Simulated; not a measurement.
A set of 12 reactions (ligand exchange), with CCSD(T)/CBS values in kJ/mol:

```tsv
reaction	ΔE
`C[N](C)[AlH2]` + H–F → `[F][AlH2]` + `CNC`	-90.0
`[F][Ge]([SiH3])([SH])[Cl]` + `CC(F)S` → `CC(F)S[SiH3]` + `[F][GeH]([SH])[Cl]`	-26.4
`F[SiH]([SiH3])Cl` + `C=CCS` → `C=CCS[SiH3]` + `F[SiH2]Cl`	-67.7
`F[SiH]1CO1` + `[SiH3]S` → `[SiH3]S[SiH]1CO1` + H–F	66.9
`NBO[SiH2]F` + `[CH3][AlH][OH]` → `[CH3][AlH][O]BN` + `O[SiH2]F`	1.8
`C[SiH2][SiH](C)F` + `[NH2][GeH3]` → `C[SiH2][NH][GeH3]` + `C[SiH2]F`	-71.6
`[F][AlH][PH2]` + `CNC` → `CN(C)P` + `[F][AlH2]`	66.3
`BNC(=O)S` + `CO[SiH2]N` → `BN[SiH2]OC` + `NC(=O)S`	-6.0
`OB[O][SnH3]` + `CC(=O)O` → `CC(=O)[O][SnH3]` + `OBO`	-17.4
`O=C=C[SiH3]` + `[OH][GeH]([F])[SH]` → `[OH][GeH]([F])[S][SiH3]` + `C=C=O`	-31.9
`[InH2][BH][TeH]` + HCl → `[Cl][InH2]` + `B[TeH]`	-123.9
`[SiH3]B1C[SiH]1[SiH3]` + `BN[SiH2]C` → `BN([SiH3])[SiH2]C` + `[SiH3]B1C[SiH2]1`	-30.0
```

Calculated with an electronic-structure code (gas phase, PBE0-D4/def2-TZVP geometries, no zero-point term in ΔE). CCSD(T)/CBS adds triple-zeta CCSD(T) − MP2 to the extrapolated MP2 energy (def2 sets, frozen cores). This one scheme is used for every species. DFT in def2-TZVPP. B3LYP here is the variant with VWN-RPA as its local correlation; programs differ in this. Elements past krypton have def2 core potentials. For Ge, In, Sn, Te outer-core shells are correlated without core-valence functions, which leaves a few kJ/mol of doubt a bond. Scalar relativity is left out up to krypton. One conformer a species, not always the lowest. Close contacts that the SMILES don't draw, and that count in the energies: Sn···O 2.65 Å in `CC(=O)[O][SnH3]`.

Question: Give the mean, mean absolute and largest difference (level minus CCSD(T)/CBS, kJ/mol) for: PBE0-D4, B3LYP-D4, ωB97X-V, ωB97M-V, B2PLYP, PBE, PBE0, B3LYP, MP2/def2-TZVPP, SCS-MP2/def2-TZVPP, MP2/def2-QZVPP, HF/CBS(def2), MP2/CBS(def2), CCSD/CBS(def2). (Estimate.)

Answer: the program gave:
| level | mean | mean absolute | largest |
| --- | --- | --- | --- |
| PBE0-D4 | 3.5 | 5.5 | 16.5 |
| B3LYP-D4 | 0.6 | 3.8 | -8.3 |
| ωB97X-V | 0.1 | 3.8 | -8.9 |
| ωB97M-V | -1.4 | 2.8 | -7.2 |
| B2PLYP | 0.4 | 4.0 | 13.3 |
| PBE | 7.5 | 8.4 | 24.9 |
| PBE0 | 4.6 | 6.3 | 17.7 |
| B3LYP | 2.8 | 8.0 | 19.6 |
| MP2/def2-TZVPP | -2.5 | 3.9 | -9.8 |
| SCS-MP2/def2-TZVPP | -2.5 | 5.1 | -10.4 |
| MP2/def2-QZVPP | -3.4 | 3.9 | -10.9 |
| HF/CBS(def2) | -5.2 | 13.4 | -35.7 |
| MP2/CBS(def2) | -3.8 | 4.0 | -11.6 |
| CCSD/CBS(def2) | -0.3 | 1.9 | 5.8 |

The largest T1 diagnostic in the set is 0.016, for `C=C=O` (customary mark 0.02).

CCSD(T)/CBS is a level of theory with its own doubt, and the functionals carry their triple-zeta basis error, so these figures describe this set and don't rank the functionals.

Wall-clock times of runs on species here (2 to 15 atoms): PBE0-D4/def2-TZVPP single point (45 runs), 0.15 to 7 s each on 2 to 4 threads, plus one NVIDIA H100 GPU for one of the runs; wB97X-V/def2-TZVPP single point (45 runs), 0.4 to 14 s each on 2 to 4 threads, plus one NVIDIA H100 GPU for one of the runs; MP2/def2-QZVPP single point (34 runs), 3.6 to 46 s each on 2 to 4 threads, plus one NVIDIA H100 GPU for one of the runs; PBE0-D4/def2-TZVP vibrational analysis (34 runs), 1.2 s to 5.2 min each on 2 to 4 threads, plus one NVIDIA H100 GPU for one of the runs. They ran on various AMD EPYC, Arm Neoverse and Intel Xeon processors (where recorded). Some hosts and some GPUs were shared, and the program was a development build.
